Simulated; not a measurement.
Values are calculated unless marked as measured or tabulated.
Initial-state core-level shifts of the protactinium ion Pa+ when its valence configuration changes from [Rn] 5f2 7s2. Code: a radial shooting solver on a logarithmic mesh with Libxc functionals. Model: Dirac Kohn-Sham, PBEsol, spin-unpolarised, spherical densities, point nucleus; open shells fill j = l - 1/2 first. Shifts are changes of the shell-averaged eigenvalues in eV (positive: less bound).

| valence | 2s | 2p | 3d | 5s |
|---|---|---|---|---|
| 5f1 6d1 7s2 | -4.597 | -4.571 | -4.938 | -4.793 |
| 5f1 6d1 7s1.5 7p0.5 | -5.067 | -5.040 | -5.409 | -5.262 |
| 6d2 7s2 | -9.664 | -9.606 | -10.411 | -10.019 |
| 5f3 7s1 | +5.174 | +5.153 | +5.418 | +5.351 |
| 5f2 6d1 7s0.5 7p0.5 | +1.011 | +1.011 | +0.993 | +0.973 |
| 5f2 6d2 | +2.839 | +2.839 | +2.805 | +2.774 |
| 5f1 7s2 7p1 | -7.304 | -7.275 | -7.630 | -7.435 |
| 5f2.5 7s1.5 | +2.768 | +2.757 | +2.900 | +2.854 |
| 5f1 6d2 7s0.5 7p0.5 | -3.400 | -3.374 | -3.756 | -3.643 |

Cost: 10 timed runs behind this took 0.23 to 0.29 s of wall time each (median 0.26 s), on one thread (processor not recorded).
